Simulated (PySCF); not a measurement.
**Solvent effects on NMR parameters**

Atom-mapped SMILES (the numbers label the heavy atoms): `[O:1]=[S:2](=[O:3])([C:4]1=[CH:5][O:6][AlH2-:7][O+:8]=[CH:9]1)[C:10]([F:11])([F:12])[F:13]`; H(Xn) means a hydrogen on atom n.

GIAO PBE0/pcSseg-1 in PySCF on one PBE0-D3(BJ)/def2-SVP conformer, non-relativistic, equivalent nuclei averaged. Solvents enter as an IEF-PCM continuum (chloroform with ε = 4.7, dichloromethane with ε = 8.9) around the gas-phase geometry. Shifts are referred to CS2, TMS, AlH4-, CFCl3 computed in the same medium.

Gas phase, δ in ppm: S2 294.8, C5/C9 195.2, C10 126.4, C4 118.7, Al7 50.8, F11/F12/F13 -92.2, H(C5)/H(C9) 8.74, H(Al7) 4.48. Dipole moment 1.38 D.

Question: How does each δ change in the continuum?

Answer: 
```tsv
atoms	environment	Δδ, chloroform	Δδ, dichloromethane
S2	sulfone sulfur	+2.2	+2.7
C5/C9	alkene carbon bearing oxygen	+1.9	+2.3
C10	CF3 carbon	+0.9	+1.1
C4	β carbon of an enol-ether or enamine type C=C	+0.7	+0.8
Al7	aluminium bonded to 2 O, 2 H, in a 6-membered ring	-14.1	-16.2
F11/F12/F13	fluorine of an SCF3 group	+2.9	+3.4
H(C5)/H(C9)	hydrogen on an alkene carbon bearing oxygen	+0.11	+0.13
H(Al7)	hydrogen on an aluminium bonded to 2 O, in a 6-membered ring	-0.28	-0.34
```

Changes are relative to the gas phase. The dipole moment becomes 1.60 D in chloroform, 1.65 D in dichloromethane.

Question: Which of the listed nuclei move most (in ppm), and what does the model miss? (N and O are left out, as their reference compounds move with the solvent too.)

Answer: Al7 (aluminium bonded to 2 O, 2 H, in a 6-membered ring, -16.2 ppm) in dichloromethane. A continuum only polarises the solute; specific hydrogen bonds, the anisotropy of aromatic solvents and changes of geometry or conformer are outside it.

Time and hardware: 3 timed runs behind this (PBE0/pcSseg-1 NMR shielding; inputs of 17 atoms) needed 76 to 88 s of wall time each, on one thread of Arm Neoverse V2. The hosts were shared, so the times are rough.
